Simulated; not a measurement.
`[CH3][Al]([SH])[SH]` → `[SH][Al][SH]`• + `[CH3]`•  (homolysis of the Al–C bond)

Computed with an electronic-structure code on PBE0-D4/def2-TZVP structures; ΔE is electronic, products minus reactants. CBS: def2 TZ/QZ extrapolation, frozen cores. DFT in def2-TZVPP. B3LYP here is the variant with VWN-RPA as its local correlation; programs differ in this. Open shells (•) are unrestricted, without spin–orbit coupling. Each species was taken in one conformer, which may not be the lowest.

CCSD(T)/CBS gives +85.9 kcal/mol.

Question: Another level gave +82.1 kcal/mol. Which?
A. PBE0/def2-TZVPP
B. CCSD/def2-TZVPP
C. MP2/def2-TZVPP
D. B3LYP/def2-TZVPP

Answer: B. CCSD/def2-TZVPP 82.1, B3LYP 79.2, MP2/def2-TZVPP 86.3, PBE0 81.0 kcal/mol.

Largest T1 diagnostic among the species: 0.015.

In def2-TZVPP, CCSD(T) changes the Hartree–Fock value by +25.5 kcal/mol (the triples alone add +1.8 kcal/mol) and MP2 changes it by +28.0 kcal/mol; breaking electron pairs costs correlation energy, which Hartree–Fock lacks. The D4 term adds +2.0 kcal/mol with B3LYP and +1.2 kcal/mol with PBE0; it sums over pairs of atoms, weighted by their polarisabilities, and B3LYP, whose exchange is more repulsive, gets the larger term.

CCSD(T)/CBS has its own doubt, a few kJ/mol and more with outer-core shells, so smaller differences from it don't rank the levels.

Wall times of runs on species here (4 to 9 atoms): CCSD(T)/def2-TZVPP single point (3 runs), 1.1 to 7.5 s each on 2 threads, plus one NVIDIA H100 GPU for 2 of the runs; PBE0-D4/def2-TZVP vibrational analysis (2 runs), 3.1 to 79 s each on 2 threads. The processor was AMD EPYC 7R13 (where recorded). Some hosts and some GPUs were shared, so the times are rough. The program was a development build.
